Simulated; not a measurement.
H2AlBF, SMILES `F[B-][AlH2]` (charge -1, multiplicity 1).

Z-matrix (Å, degrees):
```
Al
H 1 1.6290
H 1 1.6290 2 111.75
B 1 2.0571 2 110.32 3 123.09
F 4 1.3215 1 150.99 2 118.05
```
Charge -1, spin multiplicity 1.

**Question.** Give the natural occupations of the active orbitals, the CASSCF energy and the corrected energy for all-electron SC-NEVPT2@CASSCF(2e,2o)/aug-cc-pVTZ // B3LYP-D3(BJ)/def2-TZVPD.

**Answer.** 
* **natural occupations**: 1.78, 0.22
* **CASSCF energy**: -367.2540 Ha
* **corrected energy**: -367.6840 Ha
